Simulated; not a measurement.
Coupled-cluster diagnostics for Au₂Se (the lowest singlet isomer of a short search).

Geometry of the singlet (r2SCAN-D4/def2-TZVP):

```xyz
3

Au    0.350    1.582    0.486
Au   -1.112   -0.861   -0.940
Se    0.762   -0.721    0.454
```

In the def2 sets Au takes a core potential; there is no spin–orbit coupling. Correlated methods freeze 9 core orbitals; core or outer-core shells of Au, Se are correlated, in sets that lack core-valence functions. The structure comes from a short search, and lower isomers may exist.

(1) Estimate the CCSD(T) correlation energy, the shares of MP2 and (T), T1 and the reference's ⟨S²⟩ for: charge 0, singlet, own geometry in def2-TZVPP; and the rough time on 4 threads of Arm Neoverse V1 on a shared host.

Answers

(1) 
```json
{"state": "charge 0, singlet, own geometry", "basis": "def2-TZVPP", "correlation (eV)": "-39.963", "MP2 share (%)": "102.4", "(T) share (%)": "3.9", "T1": "0.025", "⟨S²⟩ (pure)": "0.00 (0.00)", "wall time": "18 s"}
```
Customary marks for T1 are 0.02 (closed shells), 0.045 (open shells) and about 0.05 (3d metals). T1 exceeds 0.02 in 1 of 1 rows and 0.045 in 0; the higher it lies, the less the single-reference result can be trusted.
